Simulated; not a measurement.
The uranium ion U3+, 89 electrons, occupied as [Rn] 5f3. Calculated with a radial shooting solver on a logarithmic mesh with Libxc functionals: scalar-relativistic Kohn-Sham, PBEsol, spin-polarised, spherical densities, finite nucleus; open shells are filled with parallel spins first (spin-orbit coupling, left out, can overturn this in heavy ions); Fermi nuclear charge, rms radius 5.8571 fm.

Normalised radial functions P(r) = r R(r), r in bohr:

r	5d down
0.001165	0.0000
0.001591	0.0001
0.002157	0.0002
0.002923	0.0004
0.003961	0.0010
0.005369	0.0022
0.007276	0.0048
0.00994	0.0106
0.01347	0.0225
0.01826	0.0463
0.02474	0.0909
0.03353	0.1672
0.04545	0.2801
0.06159	0.4097
0.08415	0.4859
0.114	0.3809
0.1546	0.0154
0.2095	-0.4764
0.2839	-0.6880
0.3847	-0.2714
0.5256	0.6002
0.7123	1.1960
0.9654	1.1166
1.308	0.6323
1.773	0.2226
2.403	0.0455
3.283	0.0043
4.45	0.0002
6.03	0.0000
8.173	0.0000

5d down: eigenvalue -120.69 eV, 2 radial nodes at r = 0.156, 0.427 bohr, <r> = 0.882 bohr, 90 % of the charge inside 1.29 bohr.

The calculation behind this took 0.45 s (wall time) on one thread (processor not recorded).
